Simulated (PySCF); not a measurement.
# Ionisation energy of Ra⁸³⁺ by level of theory

Ra⁸³⁺ [He] 2s2 2p1 [2p1/2^1, M_J = 1/2] → Ra⁸⁴⁺ [He] 2s2, as a difference of total energies. Calculation: PySCF 2.14, in an even-tempered Gaussian basis (16 s from 80 bohr⁻², ratio 2.4; 13 p from 100 bohr⁻², ratio 2.4; 5 d from 330 bohr⁻², ratio 2.6; 4 f from 490 bohr⁻², ratio 2.6); the two-component X2C-1e Hamiltonian. Correlated levels: nothing frozen; the 22 highest virtual spinors dropped. "Screened" scales the spin-orbit matrix elements by Boettger's factors to mimic the two-electron term; Breit and QED terms are absent.

```csv
method,ionisation energy (eV)
GHF (spin-free),25967.7
GMP2 (spin-free),25967.9
GHF (screened spin-orbit),28403.1
GMP2 (screened spin-orbit),28400.2
```

**Question.** How much does correlation contribute at GMP2 (screened spin-orbit)?

**Answer.** 28400.2 − (28403.1) = -2.9 eV, measured against GHF (screened spin-orbit).

For this ion Breit and QED terms and the two-electron picture change, all absent here, outweigh the correlation shift from GHF to GMP2.

The spin-free rows lack the spin-orbit shift.

For comparison: 28370 ± 190 eV (theoretical estimate listed by NIST; NIST Atomic Spectra Database, ionization energies).
